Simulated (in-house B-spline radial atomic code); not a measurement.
Ionisation energies along the 52-electron series, configuration [Kr] 4d10 4f6, as differences of self-consistent energies. Dirac energy differences include first-order Breit, QED and recoil terms. NIST's values go from ground level to ground level; the uncertainty of those that are theory runs from under 0.1 % in few-electron ions to several per cent in heavy many-electron ones. Computed with a B-spline radial code for spherical atoms: Dirac-Hartree-Fock, average of the configuration, finite nuclei.

For ions that NIST doesn't list, the configuration is carried over from the isoelectronic series.

```csv
ion,configuration after,ionisation energy (eV),IE/(q+1)² (eV),Breit and QED recoil part (eV)
Rf52+,[Kr] 4d10 4f5,2944.2,1.0481,-0.82842
Db53+,[Kr] 4d10 4f5,3047.8,1.0452,-0.89091
Sg54+,[Kr] 4d10 4f5,3153.1,1.0423,-0.95595
Bh55+,[Kr] 4d10 4f5,3260.1,1.0396,-1.0236
Hs56+,[Kr] 4d10 4f5,3368.7,1.0369,-1.0938
Mt57+,[Kr] 4d10 4f5,3479.1,1.0342,-1.1668
Ds58+,[Kr] 4d10 4f5,3591.2,1.0317,-1.2426
Rg59+,[Kr] 4d10 4f5,3705.0,1.0292,-1.3211
Cn60+,[Kr] 4d10 4f5,3820.5,1.0267,-1.4027
Fl62+,[Kr] 4d10 4f5,4056.6,1.0221,-1.575
Mc63+,[Kr] 4d10 4f5,4177.2,1.0198,-1.666
Lv64+,[Kr] 4d10 4f5,4299.5,1.0176,-1.7604
Ts65+,[Kr] 4d10 4f5,4423.5,1.0155,-1.8581
Og66+,[Kr] 4d10 4f5,4549.2,1.0134,-1.9595
```

Run times: 28 timed runs behind this took 0.51 to 1.4 s of wall time each (median 0.85 s), on one thread (processor not recorded).
